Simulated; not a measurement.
Someone proposes this structure and relaxes it. [Br3Ge]+ (intended: bonds Br1–Ge2, Ge2–Br3, Ge2–Br4), positions of Ge2 and Br4 exchanged.

```xyz
4

Br     2.1583    -0.7518     0.0347
Ge    -0.4293     2.2446    -0.0063
Br    -1.7297    -1.4950    -0.0282
Br     0.0007     0.0022    -0.0003
```
Charge +1, spin multiplicity 1.

Calculation: PBE0/def2-TZVP, restricted.

After 18 energy evaluations the energy has fallen by 119.2 kcal/mol and it rearranges. Against the start: No longer counted as bonds: Br1–Br4 (2.29 → 3.50 Å). Newly counted as bonds: Br1–Ge2 (3.96 → 2.26 Å). The end point (Cs): minimum.

Final geometry:
```xyz
4

Br     2.5897     0.7298     0.0420
Ge     0.4330     1.4016     0.0076
Br    -2.6507    -0.9938    -0.0431
Br    -0.3720    -1.1375    -0.0066
```

Another start of this set ends 38.0 kcal/mol lower at this level (the intended structure, bonds Br1–Ge2, Ge2–Br3, Ge2–Br4; D3h). Bonds are judged by distance (1.2 times the sum of covalent radii, 1.32 for bridging hydrogen, 1.5 where pieces are held stiffly; atoms across a flat four-ring of two O, N, S or halogen bridges, and doubly bridged s-block atoms, are not joined).

The first relaxation and Hessian took around 12 core-minutes (rough).
